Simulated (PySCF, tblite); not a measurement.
Computed geometry: GFN2-xTB, gas phase. One conformer each, none proved a minimum here. Atom numbers follow the mapped SMILES. Open shells are treated by occupation alone.

Question: Order the C–O distances, shortest first.
A. O1–C2 in `[O:1]=[C:2]=[P:3][c:4]1[cH:5][cH:6][cH:7][n:8][cH:9]1` with C2–P3–C4–C5 180°
B. C8–O9 in `[CH:1]#[C:2]/[CH:3]=[C:4](/[F:5])[C@@H:6]([CH3:7])[CH:8]=[O:9]` with C3–C4–C6–C7 -82°, C4–C6–C8–O9 -141°
C. C1–O2 in `[CH3:1][O:2][c:3]1[cH:4][cH:5][cH:6][c:7]([F:8])[cH:9]1` with C1–O2–C3–C4 180°

Answer: A (1.161 Å), B (1.196 Å), C (1.409 Å).

- 1.161 Å: drawn double, ends: oxygen bonded to C; central carbon of cumulated double bonds
- 1.196 Å: drawn double, aldehyde carbon to aldehyde oxygen
- 1.409 Å: drawn single, methoxy carbon to aryl ether oxygen

Question: Rank these C–C bonds from shortest to longest.
A. C2–C3 in `[CH:1]#[C:2]/[CH:3]=[C:4](/[F:5])[C@@H:6]([CH3:7])[CH:8]=[O:9]` with C3–C4–C6–C7 -82°, C4–C6–C8–O9 -141°
B. C1–C2 in `[CH2:1]=[CH:2][CH:3]([CH:4]=[CH2:5])[CH:6]=[CH2:7]` with C1–C2–C3–C4 117°, C2–C3–C4–C5 131°, C2–C3–C6–C7 123°
C. C4–C5 in `[CH3:1][O:2][c:3]1[cH:4][cH:5][cH:6][c:7]([F:8])[cH:9]1` with C1–O2–C3–C4 180°
D. C4–C9 in `[O:1]=[C:2]=[P:3][c:4]1[cH:5][cH:6][cH:7][n:8][cH:9]1` with C2–P3–C4–C5 180°

Answer: B (1.319 Å), C (1.379 Å), D (1.397 Å), A (1.407 Å).

- 1.319 Å: drawn double, terminal =CH2 carbon to alkene CH carbon
- 1.379 Å: aromatic, both ends aromatic CH carbon, in a 6-membered ring
- 1.397 Å: aromatic, substituted aromatic carbon to aromatic CH next to a ring nitrogen, in a 6-membered ring
- 1.407 Å: drawn single, alkyne carbon to alkene CH carbon

Cost: on one thread of Arm Neoverse V1 (where recorded), GFN2-xTB geometry optimisation in tblite, 0.26 s. Some hosts were shared with other jobs, which can slow a run.
